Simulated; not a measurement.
# Energy profile

The step: C₂H₇AlOS ([CH3][O][Al]([CH3])[SH]) → CH₃AlS ([CH3][Al][S]) + CH₄O ([CH3][OH]) (still joined by a long Al–O bond); bonds formed: O2–H5; bonds broken: S4–H5; bonds weakened to dative contacts: Al1–O2 (atoms numbered as in the saddle structure below).

Al1  (-1.120, -0.032, 0.324)
O2  (0.066, 0.752, -0.848)
C3  (1.452, 1.046, -0.808)
S4  (-2.223, 1.740, 0.321)
H5  (-0.721, 1.603, -0.616)
C6  (-0.780, -1.841, 0.920)
H7  (1.682, 1.719, 0.024)
H8  (2.015, 0.119, -0.686)
H9  (1.747, 1.519, -1.746)
H10  (-1.575, -2.200, 1.577)
H11  (-0.707, -2.524, 0.069)
H12  (0.164, -1.901, 1.470)
(Å)

Electronic energies by CCSD(T) at an estimated basis limit (MP2 extrapolated from triple and quadruple zeta, plus CCSD(T) − MP2 in triple zeta), on PBE0-D4/def2-TZVP structures; C₂H₇AlOS, singlet; no counterpoise correction. Program: an electronic-structure code. Basis: def2-TZVPP and def2-QZVPP. Cores are frozen in the correlated methods. Extrapolation: Hartree–Fock as exp(−7.88 √X), correlation as X^−2.97.

Task: Give the profile in kcal/mol, counted from the start structure. (An estimate is asked for; the value comes from the calculation.)

Result: The calculation gives:
```tsv
point	kcal/mol
start structure	0.00
saddle	34.04
end structure	28.45
separated: CH₃AlS (linked as [CH3][Al][S]; Al1, S4, C6, H10, H11, H12; singlet) + CH₄O (linked as [CH3][OH]; O2, C3, H5, H7, H8, H9; singlet)	53.64
```

The T1 diagnostic stays at or below 0.016.

For scale, one of the runs: CCSD(T)/def2-TZVPP, 275 basis functions, launched by `dft run in.yaml --threads 8 --pin off --events-out ev --progress --plain --max-ram 19148MiB`. Hardware: 8 CPU threads of a Oxide Virtual Turin-like, shared host. Wall time 60 s; peak host memory 7.2 GiB.
